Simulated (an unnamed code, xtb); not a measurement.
## C3H9BN2Si: which of two isomers lies lower

We compare a, `CB(C)N[SiH2]C#N`, a singlet, with b, `BN[Si@H](N)C#CC`, a singlet. Both are isolated molecules in the gas phase, relaxed with B3LYP-D3(BJ)/def2-SVP, each in the lowest conformer that the search found.

Quicker runs give these differences E(b) − E(a): GFN2-xTB −2.8 kcal/mol; HF/STO-3G +49.5 kcal/mol (at GFN2-xTB geometries); r2SCAN-D4/def2-SVP +24.3 kcal/mol (at GFN2-xTB geometries).

Question: Which of the two would you expect CCSD(T)/def2-SVP + ΔMP2/def2-TZVPP electronic energies to favour?

Answer: Structure a; the calculation gives E(b) − E(a) = +20.4 kcal/mol.

How the difference moves with the method:

```json
{"level": "GFN2-xTB", "geometry": "GFN2-xTB", "E(b) − E(a) (kcal/mol)": "−2.8", "departure from the last row (kcal/mol)": "−23.2", "job, with rough time for the two": "optimisation"}
{"level": "HF/STO-3G", "geometry": "GFN2-xTB", "E(b) − E(a) (kcal/mol)": "+49.5", "departure from the last row (kcal/mol)": "+29.1", "job, with rough time for the two": "single point, 0.38 s"}
{"level": "r2SCAN-D4/def2-SVP", "geometry": "GFN2-xTB", "E(b) − E(a) (kcal/mol)": "+24.3", "departure from the last row (kcal/mol)": "+3.9", "job, with rough time for the two": "single point, 3.8 s"}
{"level": "B3LYP-D3(BJ)/def2-SVP", "geometry": "B3LYP-D3(BJ)/def2-SVP", "E(b) − E(a) (kcal/mol)": "+23.7", "departure from the last row (kcal/mol)": "+3.3", "job, with rough time for the two": "optimisation, 75 s"}
{"level": "HF/def2-SVP", "geometry": "B3LYP-D3(BJ)/def2-SVP", "E(b) − E(a) (kcal/mol)": "+23.3", "departure from the last row (kcal/mol)": "+2.9", "job, with rough time for the two": "part of the CCSD(T) run"}
{"level": "MP2/def2-SVP", "geometry": "B3LYP-D3(BJ)/def2-SVP", "E(b) − E(a) (kcal/mol)": "+27.2", "departure from the last row (kcal/mol)": "+6.8", "job, with rough time for the two": "part of the CCSD(T) run"}
{"level": "CCSD(T)/def2-SVP", "geometry": "B3LYP-D3(BJ)/def2-SVP", "E(b) − E(a) (kcal/mol)": "+27.7", "departure from the last row (kcal/mol)": "+7.3", "job, with rough time for the two": "single point"}
{"level": "CCSD(T)/def2-SVP + ΔMP2/def2-TZVPP", "geometry": "B3LYP-D3(BJ)/def2-SVP", "E(b) − E(a) (kcal/mol)": "+20.4", "departure from the last row (kcal/mol)": "", "job, with rough time for the two": "single point, 78 s"}
```

As drawn, b has 1 N–Si, 1 C≡C, 1 C–C, 2 B–H, 2 N–H in place of 2 C–B, 1 C≡N, 3 C–H, 1 Si–H.

GFN2-xTB puts the two in the other order. The largest departure from CCSD(T)/def2-SVP + ΔMP2/def2-TZVPP is that of HF/STO-3G, 29.1 kcal/mol. A small imaginary or near-zero mode remains, so no thermal terms are given. The last row adds to CCSD(T) the change of the MP2 difference between the two basis sets, here −7.3 kcal/mol, a large step that makes the value less sure.

The correlated steps freeze 11 core orbitals. Codes used: unnamed code, xtb 6.7.1; the last row on 4 threads of Arm Neoverse V1 on a shared host.
